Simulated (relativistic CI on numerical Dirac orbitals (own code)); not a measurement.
**Energy levels of Ra XXII**

Calculated at this level of theory: Dirac-Coulomb-Breit CI, orbitals from a KLI potential per configuration, QED by a radiative potential, unscaled Slater integrals (own radial code, finite nucleus).

Configurations in the expansion (outside the closed core [Kr] 4d10): 4f¹⁴5s²5p⁵, 4f¹⁴5s5p⁶, 4f¹⁴5s²5p⁴5d, 4f¹⁴5s5p⁵5d, 4f¹⁴5s²5p⁴5f, 4f¹³5s²5p⁶, 4f¹⁴5s5p⁵5f, 4f¹⁴5s²5p⁴5g, 4f¹⁴5s²5p⁴6s, 4f¹⁴5p⁶5d, 4f¹⁴5s5p⁴5d², 4f¹⁴5s5p⁵5g, 4f¹⁴5s²5p³5d5f, 4f¹⁴5s²5p⁴6p, 4f¹³5s²5p⁵5d, 4f¹⁴5p⁶6s, 4f¹⁴5p⁶5f, 4f¹⁴5s5p⁵6s, 4f¹⁴5s²5p⁴6d, 4f¹⁴5s5p⁴5d6s, 4f¹⁴5s²5p³5f6s, 4f¹⁴5s5p⁵6p, 4f¹⁴5s²5p³5d², 4f¹⁴5s²5p²5d³, 4f¹⁴5s5p³5d³, 4f¹⁴5s²5p²5d²5f, 4f¹⁴5s5p³5d²5f, 4f¹⁴5p⁵5d², 4f¹⁴5p⁴5d³, 4f¹⁴5p⁴5d²5f, 4f¹³5p⁶5d², 4f¹⁴5s²5p³5d6s, 4f¹⁴5s²5p²5d²6s, 4f¹⁴5s5p³5d²6s, 4f¹⁴5s²5p²5d5f6s, 4f¹⁴5s5p³5d5f6s, 4f¹⁴5s²5p³6s², 4f¹⁴5s²5p²5d6s², 4f¹⁴5s5p³5d6s², 4f¹⁴5s²5p²5f6s², 4f¹⁴5s5p³5f6s². Double excitations out of closed p, d and f shells are left out; levels of such configurations are missing from the list, as are those of other unlisted configurations, and high levels can miss mixing partners. These lack a partner that the ground configuration has and come out too high: 4f¹⁴5s²5p⁴5g, 4f¹⁴5s5p⁵5g, 4f¹⁴5s²5p⁴6p, 4f¹³5s²5p⁵5d, 4f¹⁴5s²5p⁴6d.

The lowest level is 4f¹⁴5s²5p⁵ ²P°3/2, with 99 % of that term; Hund's rules for 4f¹⁴5s²5p⁵ give ²P° with J = 3/2, in agreement.

| No. | Configuration | Term | J | E (cm⁻¹) | % | Next component (%) | Landé g |
| --- | --- | --- | --- | --- | --- | --- | --- |
| 1 | 4f¹⁴5s²5p⁵ | ²P° | 3/2 | 0 | 99 | 1 4f¹⁴5s²5p³5d² ²P° | 1.332 |
| 2 | 4f¹⁴5s²5p⁵ | ²P° | 1/2 | 380102 | 98 | 1 4f¹⁴5s²5p³5d² ²P° | 0.663 |
| 3 | 5p⁴(3P)5d | ⁴D | 3/2 | 688299 | 37 | 32 ²D | 1.179 |
| 4 | 5p⁴(3P)5d | ⁴P | 1/2 | 696898 | 44 | 28 ²P | 1.639 |
| 5 | 5p⁴(3P)5d | ⁴D | 5/2 | 697240 | 45 | 18 ²D | 1.229 |
| 6 | 5p⁴(3P)5d | ⁴F | 7/2 | 710192 | 33 | 29 ²F | 1.143 |
| 7 | 5p⁴(1S)5d | ²D | 3/2 | 746728 | 61 | 18 ⁴F | 0.876 |
| 8 | 5p⁴(3P)5d | ²F | 7/2 | 758206 | 49 | 40 ⁴D | 1.239 |
| 9 | 5p⁴(3P)5d | ²P | 1/2 | 758434 | 46 | 23 ²S | 1.311 |
| 10 | 5p⁴(3P)5d | ⁴F | 9/2 | 763262 | 69 | 30 ²G | 1.265 |
| 11 | 5p⁴(1S)5d | ²D | 5/2 | 821117 | 52 | 23 ⁴P | 1.220 |
| 12 | 5p⁴(1D)5d | ²D | 3/2 | 841527 | 35 | 31 ²P | 1.160 |
| 13 | 5p⁴(3P)5d | ²D | 5/2 | 856277 | 43 | 22 ²F | 1.139 |
| 14 | 4f¹⁴5s5p⁶ | ²S | 1/2 | 896842 | 65 | 22 4f¹⁴5s²5p⁴5d ⁴P | 1.999 |
| 15 | 5p⁴(3P)5d | ⁴D | 1/2 | 1045322 | 78 | 16 ²P | 0.207 |
| 16 | 5p⁴(3P)5d | ⁴D | 3/2 | 1066268 | 35 | 27 ⁴F | 0.988 |
| 17 | 5p⁴(3P)5d | ⁴F | 5/2 | 1086388 | 45 | 36 ²F | 0.998 |
| 18 | 5p⁴(1D)5d | ²G | 7/2 | 1091698 | 59 | 24 ²F | 1.008 |
| 19 | 5p⁴(3P)5d | ⁴D | 7/2 | 1126228 | 41 | 39 ⁴F | 1.298 |
| 20 | 5p⁴(1D)5d | ²P | 3/2 | 1142843 | 51 | 28 ⁴P | 1.372 |
| 21 | 5p⁴(3P)5d | ²F | 5/2 | 1152416 | 48 | 22 ⁴P | 1.138 |
| 22 | 5p⁴(1D)5d | ²G | 9/2 | 1154144 | 69 | 30 ⁴F | 1.177 |
| 23 | 5p⁴(1D)5d | ²D | 5/2 | 1162898 | 60 | 23 ⁴P | 1.291 |
| 24 | 5p⁴(3P)5d | ²P | 3/2 | 1165268 | 55 | 19 ²D | 1.157 |
| 25 | 5p⁴(1D)5d | ²S | 1/2 | 1165334 | 43 | 23 ²P | 1.824 |
| 26 | 5p⁴(3P)5d | ²D | 5/2 | 1171437 | 52 | 37 ²F | 1.100 |
| 27 | 5p⁴(1D)5d | ²F | 7/2 | 1185381 | 76 | 11 ⁴F | 1.146 |
| 28 | 5p⁴(3P)5d | ²D | 3/2 | 1251132 | 69 | 13 ⁴F | 0.827 |
| 29 | 5p⁴(3P)5d | ²P | 1/2 | 1279943 | 72 | 22 ²S | 1.012 |
| 30 | 4f¹³5s²5p⁶ | ²F° | 7/2 | 1397311 | 100 |  | 1.139 |
| 31 | 5p³(2P°)5d²(3F) | ⁴F° | 3/2 | 1408556 | 28 | 22 ²D° | 0.892 |
| 32 | 5p³(2P°)5d²(3F) | ⁴D° | 1/2 | 1415918 | 43 | 24 ⁶F° | 0.136 |
| 33 | 5p³(2P°)5d²(3F) | ⁴F° | 5/2 | 1418006 | 25 | 19 ⁴G° | 1.014 |
| 34 | 4f¹⁴5s²5p³5d² | ²G° | 7/2 | 1427543 | 18 | 18 ²F° | 1.099 |
| 35 | 5p³(2P°)5d²(3P) | ⁴P° | 3/2 | 1455260 | 20 | 16 ⁶P° | 1.519 |
| 36 | 4f¹³5s²5p⁶ | ²F° | 5/2 | 1463179 | 100 |  | 0.853 |
| 37 | 5p³(2D°)5d²(3P) | ⁴P° | 1/2 | 1473634 | 36 | 36 4f¹⁴5s5p⁵5d ⁴P° | 2.211 |
| 38 | 5p³(2P°)5d²(3F) | ⁴D° | 3/2 | 1477821 | 22 | 18 4f¹⁴5s5p⁵5d ⁴P° | 1.253 |
| 39 | 5p³(2P°)5d²(3F) | ⁴G° | 9/2 | 1478246 | 30 | 23 ⁶F° | 1.216 |
| 40 | 4f¹⁴5s²5p³5d² | ²F° | 7/2 | 1479001 | 27 | 16 ⁴G° | 1.160 |
| 41 | 5p³(2P°)5d²(3F) | ²F° | 5/2 | 1486415 | 16 | 15 ⁴D° | 1.139 |
| 42 | 5p³(4S°)5d²(3P) | ⁶P° | 5/2 | 1499130 | 25 | 23 ⁴D° | 1.477 |
| 43 | 5p³(2P°)5d²(3P) | ⁴D° | 7/2 | 1500057 | 23 | 21 ²F° | 1.260 |
| 44 | 5p³(2P°)5d²(3F) | ⁴G° | 11/2 | 1504963 | 41 | 25 ²H° | 1.223 |
| 45 | 5p³(2D°)5d²(3F) | ⁴F° | 5/2 | 1536238 | 19 | 18 ²F° | 1.162 |

Energies count from the lowest computed level; ° marks odd parity. Percentages are summed over parent terms; the parents shown are those of the largest component, closed shells are left out there.

The mean weight of the leading LS term, summed over parents, in these 45 levels is 49 %, and that of the leading jj configuration (from the same eigenvectors) 87 %, so jj coupling describes them better and the LS labels are nominal.

At this charge energies of transitions that change n are usually good to better than 1 %, and those within a shell (Δn = 0) to a few per cent.

LS names give the leading component of a level, which can be under half, so a name can repeat, a term be missing and a line seem to break the LS rules.

The calculation behind this needed 35 s of wall time on one thread of Intel Xeon Platinum 8259CL (Skylake/Cascade Lake). The host was shared with other jobs, which can slow a run.
